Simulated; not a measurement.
Ligand exchange: H2Te + C2H9FSi2 → SiH3(TeH) + C2H7FSi

Species: H2Te (hydrogen telluride) `[TeH2]`, singlet; C2H9FSi2 `CC[SiH](F)[SiH3]`, singlet; SiH3(TeH), singlet; C2H7FSi `CC[SiH2]F`, singlet. The partners trade H for SiH3: Te–H and Si–SiH3 bonds give way to Te–SiH3 and Si–H.

Shapes, held fixed at every level: PBE0-D4/def2-TZVP. Flexible molecules stand in one conformer, not always the lowest. Programs: an electronic-structure code. The zero-point and thermal change to 298 K, harmonic and unscaled (PBE0-D4/def2-TZVP), is +4.5 kJ/mol.

(1) Estimate ΔH(298 K) of this reaction.

## Answers

(1) The highest level, CCSD(T)/def2-TZVPP, gives ΔH(298 K) = -56.9 kJ/mol; the levels span -69.6 to -56.1. The column of differences is taken from that level and isn't an error. No measured value is set beside it here. For atoms past krypton def2 sets carry core potentials with scalar relativity. Outer-core shells of Te are correlated in most correlated rows, in sets that cover them unevenly.

```csv
level,kind,ΔH(298 K) (kJ/mol),less CCSD(T)/def2-TZVPP
HF/def2-SVP,Hartree–Fock,-68.0,-11.1
HF/def2-TZVPP,Hartree–Fock,-69.6,-12.7
r2SCAN-D4/def2-TZVPP,meta-GGA,-56.1,+0.8
MP2/def2-SVP,perturbation theory,-64.1,-7.2
CCSD/def2-SVP,coupled cluster or CI,-56.4,+0.5
CCSD/def2-TZVPP,coupled cluster or CI,-57.8,-0.9
CCSD(T)/def2-TZVPP,coupled cluster or CI,-56.9,0.0
```

Cost: 16 timed runs behind this (inputs of 3 to 14 atoms) took 0.25 s to 8 min of wall time each (median 5.3 s), on 2 to 4 threads of AMD EPYC 7R13 or Intel Xeon Platinum 8175M (where recorded), plus one NVIDIA H100 GPU for 2 of the runs. Some hosts and some GPUs were shared with other jobs. The program was a development build.
